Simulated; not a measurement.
Reactions of C2H7BOSi (`COB1C[SiH2]1`).

Isolated molecules relaxed with PBE0-D4/def2-TZVP; ΔE leaves out vibrations. CCSD(T)/CBS is the MP2 limit (def2-TZVPP, def2-QZVPP) plus CCSD(T) − MP2 in def2-TZVPP, frozen cores. This one scheme is used for every species, atoms too. DFT in def2-TZVPP. Open shells (•) are unrestricted, without spin–orbit coupling. Spin–orbit coupling would lower the free atoms: a little for B, C, O, Si. def2 core potentials past Kr. Bonds to Br, I are less sure, by a few kJ/mol each and by 10 to 20 or more in all where they break to atoms, as the def2 sets lack core-valence functions. Scalar relativity is left out up to krypton. Each species was taken in one conformer, which may not be the lowest.

```
                                                     reaction  ωB97M-V (kJ/mol)  r2SCAN-D4 (kJ/mol)  CCSD(T)/CBS(def2) (kJ/mol)
                `COB1C[SiH2]1` + HBr → `BrB1C[SiH2]1` + CH₃OH                58                  54                          50
                 `COB1C[SiH2]1` + NH₃ → `NB1C[SiH2]1` + CH₃OH                 6                   7                           7
                              `COB1C[SiH2]1` → `CC1B[SiH2]O1`                15                  25                          11
                   `COB1C[SiH2]1` + H₂ → `B1C[SiH2]1` + CH₃OH               114                 119                         111
                 `COB1C[SiH2]1` → B• + 2 C• + 7 H• + O• + Si•              4494                4507                        4465
`COB1C[SiH2]1` + `C[SiH](O)P` → `PB1C[SiH2]1` + `CO[SiH](C)O`                 9                   5                           5
                        `COB1C[SiH2]1` → `B1C[SiH2]1` + `C=O`               239                 246                         236
                            `COB1C[SiH2]1` → `CC1([SiH3])BO1`               -14                  -8                         -15
                 `COB1C[SiH2]1` + PH₃ → `PB1C[SiH2]1` + CH₃OH               108                  98                         100
                  `COB1C[SiH2]1` + HI → `IB1C[SiH2]1` + CH₃OH                69                  63                          56
```

Largest T1 diagnostic: 0.017, for `PB1C[SiH2]1`.

Wall-clock times of runs on species here (2 to 13 atoms): PBE0-D4/def2-TZVPP single point (17 runs), 0.05 to 13 s each on 2 to 4 threads, plus one NVIDIA H100 GPU for one of the runs; CCSD(T)/def2-QZVPP single point (7 runs), 0.15 to 87 s each on 2 threads; PBE0-D4/def2-TZVP relaxation (17 runs), 0.15 to 79 s each on 2 to 4 threads, plus one NVIDIA H100 GPU for one of the runs; PBE0-D4/def2-TZVP vibrational analysis (13 runs), 0.15 s to 4.9 min each on 2 to 4 threads. They ran on various AMD EPYC, Arm Neoverse and Intel Xeon processors (where recorded). Some hosts and some GPUs were shared, so the times are rough. The program was a development build.
